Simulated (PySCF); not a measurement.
Isomers of C5H10FNSi2.

All values: PBE0/pcSseg-1 (PySCF) at GFN2-xTB geometries, gas phase, one conformer each.

Task: Rank by HOMO–LUMO gap, highest first.
A. `[N:1]#[C:2][C@H:3]([SiH3:4])[SiH2:5]/[CH:6]=[CH:7]\[CH2:8][F:9]` with C2–C3–Si5–C6 -54°, C3–Si5–C6–C7 -74°, C6–C7–C8–F9 6°
B. `[CH3:1][CH2:2][Si@@:3]1([F:4])[CH2:5][SiH2:6][C@H:7]1[C:8]#[N:9]` with C1–C2–Si3–F4 179°
C. `[CH3:1][C@H:2]([SiH3:3])[SiH2:4]/[C:5]([C:6]#[N:7])=[CH:8]\[F:9]` with C1–C2–Si4–C5 -175°, C2–Si4–C5–C6 85°
D. `[CH2:1]=[N:2][C@@H:3]1[SiH2:4][CH:5]=[CH:6][SiH2:7][C@@H:8]1[F:9]` with C1–N2–C3–Si4 -108°, N2–C3–Si4–C5 -56°, C3–Si4–C5–C6 -15°, C5–C6–Si7–C8 -11°, C6–Si7–C8–F9 171°
E. `[H]/[N:1]=[CH:2]\[C@@H:3]1[SiH2:4][CH:5]=[CH:6][SiH2:7][C@@H:8]1[F:9]` with N1–C2–C3–Si4 -91°, C2–C3–Si4–C5 -173°, C3–Si4–C5–C6 16°, C5–C6–Si7–C8 11°, C6–Si7–C8–F9 72°
F. `[CH:1]#[C:2][C:3]1([Si@@H:4]([F:5])[NH:6][SiH3:7])[CH2:8][CH2:9]1` with C2–C3–Si4–F5 164°, C3–Si4–N6–Si7 50°

Result: B (7.75 eV), F (7.56 eV), A (7.07 eV), D (6.73 eV), C (6.45 eV), E (6.13 eV).

Task: Rank by HOMO energy, highest first.
A. `[H]/[N:1]=[CH:2]\[C@@H:3]1[SiH2:4][CH:5]=[CH:6][SiH2:7][C@@H:8]1[F:9]` with N1–C2–C3–Si4 -91°, C2–C3–Si4–C5 -173°, C3–Si4–C5–C6 16°, C5–C6–Si7–C8 11°, C6–Si7–C8–F9 72°
B. `[CH:1]#[C:2][C:3]1([Si@@H:4]([F:5])[NH:6][SiH3:7])[CH2:8][CH2:9]1` with C2–C3–Si4–F5 164°, C3–Si4–N6–Si7 50°
C. `[N:1]#[C:2][C@H:3]([SiH3:4])[SiH2:5]/[CH:6]=[CH:7]\[CH2:8][F:9]` with C2–C3–Si5–C6 -54°, C3–Si5–C6–C7 -74°, C6–C7–C8–F9 6°
D. `[CH2:1]=[N:2][C@@H:3]1[SiH2:4][CH:5]=[CH:6][SiH2:7][C@@H:8]1[F:9]` with C1–N2–C3–Si4 -108°, N2–C3–Si4–C5 -56°, C3–Si4–C5–C6 -15°, C5–C6–Si7–C8 -11°, C6–Si7–C8–F9 171°
E. `[F:1][CH2:2][C:3]1=[CH:4][Si@@H:5]([NH:6][SiH3:7])[CH:8]=[CH:9]1` with F1–C2–C3–C4 1°, C4–Si5–N6–Si7 -85°

Result: E (-6.70 eV), A (-7.21 eV), B (-7.34 eV), D (-7.54 eV), C (-7.99 eV).

Task: Rank by LUMO energy, highest first.
A. `[H]/[N:1]=[CH:2]\[C@@H:3]1[SiH2:4][CH:5]=[CH:6][SiH2:7][C@@H:8]1[F:9]` with N1–C2–C3–Si4 -91°, C2–C3–Si4–C5 -173°, C3–Si4–C5–C6 16°, C5–C6–Si7–C8 11°, C6–Si7–C8–F9 72°
B. `[N:1]#[C:2][C@H:3]([SiH3:4])[SiH2:5]/[CH:6]=[CH:7]\[CH2:8][F:9]` with C2–C3–Si5–C6 -54°, C3–Si5–C6–C7 -74°, C6–C7–C8–F9 6°
C. `[CH3:1][C@H:2]([SiH3:3])[SiH2:4]/[C:5]([C:6]#[N:7])=[CH:8]\[F:9]` with C1–C2–Si4–C5 -175°, C2–Si4–C5–C6 85°
D. `[CH:1]#[C:2][C:3]1([Si@@H:4]([F:5])[NH:6][SiH3:7])[CH2:8][CH2:9]1` with C2–C3–Si4–F5 164°, C3–Si4–N6–Si7 50°
E. `[CH3:1][CH2:2][Si@@:3]1([F:4])[CH2:5][SiH2:6][C@H:7]1[C:8]#[N:9]` with C1–C2–Si3–F4 179°

Result: D (0.22 eV), E (-0.30 eV), B (-0.92 eV), A (-1.07 eV), C (-1.63 eV).

All values together:

```
                                SMILES  μ (D)  HOMO (eV)  LUMO (eV)  lowest IAO charge (e)  highest IAO charge (e)  lowest Hirshfeld charge (e)  highest Hirshfeld charge (e)
     C=N[C@@H]1[SiH2]C=C[SiH2][C@@H]1F   2.47      -7.54      -0.81             -0.407 (C)             +0.755 (Si)                   -0.135 (C)                   +0.338 (Si)
          CC[Si@@]1(F)C[SiH2][C@H]1C#N   3.74      -8.05      -0.30             -0.863 (C)             +1.354 (Si)                   -0.259 (C)                   +0.485 (Si)
[H]/N=C\[C@@H]1[SiH2]C=C[SiH2][C@@H]1F   3.37      -7.21      -1.07             -0.438 (N)             +0.757 (Si)                   -0.241 (N)                   +0.332 (Si)
           C#CC1([Si@@H](F)N[SiH3])CC1   0.95      -7.34       0.22             -0.951 (N)             +1.327 (Si)                   -0.332 (N)                   +0.466 (Si)
       C[C@H]([SiH3])[SiH2]/C(C#N)=C\F   2.89      -8.07      -1.63             -0.637 (C)             +0.769 (Si)                   -0.225 (N)                   +0.343 (Si)
         N#C[C@H]([SiH3])[SiH2]/C=C\CF   4.40      -7.99      -0.92             -0.685 (C)             +0.777 (Si)                   -0.250 (N)                   +0.334 (Si)
            FCC1=C[Si@@H](N[SiH3])C=C1   2.02      -6.70      -1.63             -0.926 (N)             +1.018 (Si)                   -0.327 (N)                   +0.387 (Si)
```

Conformers: `[CH2:1]=[N:2][C@@H:3]1[SiH2:4][CH:5]=[CH:6][SiH2:7][C@@H:8]1[F:9]` with C1–N2–C3–Si4 -108°, N2–C3–Si4–C5 -56°, C3–Si4–C5–C6 -15°, C5–C6–Si7–C8 -11°, C6–Si7–C8–F9 171°; `[CH3:1][CH2:2][Si@@:3]1([F:4])[CH2:5][SiH2:6][C@H:7]1[C:8]#[N:9]` with C1–C2–Si3–F4 179°; `[H]/[N:1]=[CH:2]\[C@@H:3]1[SiH2:4][CH:5]=[CH:6][SiH2:7][C@@H:8]1[F:9]` with N1–C2–C3–Si4 -91°, C2–C3–Si4–C5 -173°, C3–Si4–C5–C6 16°, C5–C6–Si7–C8 11°, C6–Si7–C8–F9 72°; `[CH:1]#[C:2][C:3]1([Si@@H:4]([F:5])[NH:6][SiH3:7])[CH2:8][CH2:9]1` with C2–C3–Si4–F5 164°, C3–Si4–N6–Si7 50°; `[CH3:1][C@H:2]([SiH3:3])[SiH2:4]/[C:5]([C:6]#[N:7])=[CH:8]\[F:9]` with C1–C2–Si4–C5 -175°, C2–Si4–C5–C6 85°; `[N:1]#[C:2][C@H:3]([SiH3:4])[SiH2:5]/[CH:6]=[CH:7]\[CH2:8][F:9]` with C2–C3–Si5–C6 -54°, C3–Si5–C6–C7 -74°, C6–C7–C8–F9 6°; `[F:1][CH2:2][C:3]1=[CH:4][Si@@H:5]([NH:6][SiH3:7])[CH:8]=[CH:9]1` with F1–C2–C3–C4 1°, C4–Si5–N6–Si7 -85°.

Cost: 7 timed runs behind this (PBE0/pcSseg-1 NMR shielding; inputs of 19 atoms) took 28 s to 1.7 min of wall time each (median 76 s), on one thread of various AMD EPYC and Arm Neoverse processors. The hosts were shared, so the times are rough.
